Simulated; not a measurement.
Reaction (ligand exchange at the Si–C bond): `CC(F)[SiH2]F` + `[AlH2][SH]` → `F[SiH2][S][AlH2]` + `CCF`

Gas-phase electronic energies from the program, PBE0-D4/def2-TZVP geometries. CCSD(T)/CBS is the MP2 limit (def2-TZVPP, def2-QZVPP) plus CCSD(T) − MP2 in def2-TZVPP, frozen cores. This one scheme is used for every species. Each species was taken in one conformer, which may not be the lowest.

| level | ΔE (kJ/mol) |
| --- | --- |
| HF/def2-TZVPP | -97.3 |
| SCS-MP2/def2-TZVPP | -95.8 |

Q: What does CCSD(T)/CBS give? (An estimate is asked.)

A: Computed: -94.9 kJ/mol. The listed levels differ from it by -2.4, -0.9 kJ/mol.

Largest T1 diagnostic among the species: 0.012.

From PBE to PBE0 (25 % exact exchange), in def2-TZVPP and without D4, ΔE moves by −4.1 kJ/mol.

CCSD(T)/CBS has its own doubt, a few kJ/mol and more with outer-core shells, so smaller differences from it don't rank the levels.

Wall-clock time of a run on species here: CCSD(T)/def2-QZVPP single point, 59 s. It ran on 2 threads (processor not recorded). Development build of the program.
